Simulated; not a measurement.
Program: an electronic-structure code.

input.yaml

```yaml
crystal:
  periodic: [false, false, false]
  atoms:
    - { symbol: Si, position_ang: [-0.121159, -0.008104, -0.007971] }
    - { symbol: C, position_ang: [0.003287, -0.040636, 1.873924] }
    - { symbol: H, position_ang: [-1.00449, 0.074907, 2.325101] }
    - { symbol: H, position_ang: [0.431337, -0.999875, 2.229883] }
    - { symbol: H, position_ang: [0.644566, 0.786337, 2.239835] }
    - { symbol: O, position_ang: [1.423101, -0.112745, -0.723615] }
    - { symbol: Si, position_ang: [2.557756, -1.362274, -0.890763] }
    - { symbol: H, position_ang: [1.924349, -2.581376, -1.522292] }
    - { symbol: H, position_ang: [3.661987, -0.84062, -1.771517] }
    - { symbol: H, position_ang: [3.126036, -1.755895, 0.454636] }
    - { symbol: H, position_ang: [-0.706859, 1.295939, -0.487737] }
    - { symbol: H, position_ang: [-0.97981, -1.157958, -0.490985] }
basis:
  gaussian: { orbitals: cc-pVDZ }
hamiltonian:
  xc: pbe
  dispersion: d4
md:
  timestep: 0.5
  n_steps: 25
  ensemble: nve
  temperature: 1000.0
  initial_velocities: maxwell_boltzmann
  seed: 637724
  friction: 0.01
```

Command:

```bash
$ dft run input.yaml --threads 2 --pin off --max-ram 3072MiB --backend cpu --events-out ev --progress --plain --runs-dir out
```

Question: What does the program answer?

Answer: The input was rejected before any iteration.

```
Error: invalid value for `md.friction`: only applies to ensemble: nvt_langevin or npt_langevin — drop it or switch ensemble
```

Timing: the PBE-D4/cc-pVDZ dynamics run behind this (12 atoms in its input) lasted 0.02 s of wall time on 2 threads of Arm Neoverse V2. The host was shared, so the time is rough. The program was a development build.
